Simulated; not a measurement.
One start relaxed at several levels (unnamed code in def2-TZVP; correlated levels with the program's default frozen cores; PBE unrestricted, r2SCAN unrestricted, B3LYP (VWN5) unrestricted, PBE0 unrestricted, CCSD(T) unrestricted): [BH2]+, multiplicity 1.

```xyz
3

B      0.0154     0.0119    -0.0092
H     -1.1743    -0.0176     0.0389
H      1.1588     0.0056    -0.0297
```
Charge +1, spin multiplicity 1.

CCSD(T) started from a stationary point reached with PBE0/def2-TZVP. Bonds are judged by distance (1.2 times the sum of covalent radii, 1.32 for bridging hydrogen, 1.5 where pieces are held stiffly; atoms across a flat four-ring of two O, N, S or halogen bridges, and doubly bridged s-block atoms, are not joined).

```
level         first stationary point  lowering from it (kcal/mol)     final structure  point group  B–H bonds (Å)  lowest mode (cm⁻¹)  rough cost (core-s, shared machine)
------------  ----------------------  ---------------------------  ------------------  -----------  -------------  ------------------  -----------------------------------
PBE                          minimum                          0.0  same bonds, linear          D∞h          1.186                 975                                    6
r2SCAN                       minimum                          0.0  same bonds, linear          D∞h          1.178                 996                                    7
B3LYP (VWN5)                 minimum                          0.0  same bonds, linear          D∞h          1.175                1001                                    4
PBE0                         minimum                          0.0  same bonds, linear          D∞h          1.179                 992                                    3
CCSD(T)                      minimum                          0.0  same bonds, linear          D∞h            [?]                 [?]        20 (from a pre-relaxed start)
```

Task: Estimate the withheld CCSD(T) entries.

Result: 
- CCSD(T), B–H bonds (Å): 1.177
- CCSD(T), lowest mode (cm⁻¹): 1002

No other multiplicity that converged ends lower.
PBE, r2SCAN, B3LYP (VWN5), PBE0: At the end point <S²> = 0.00.
CCSD(T): At the end point <S²> of the reference = 0.00.
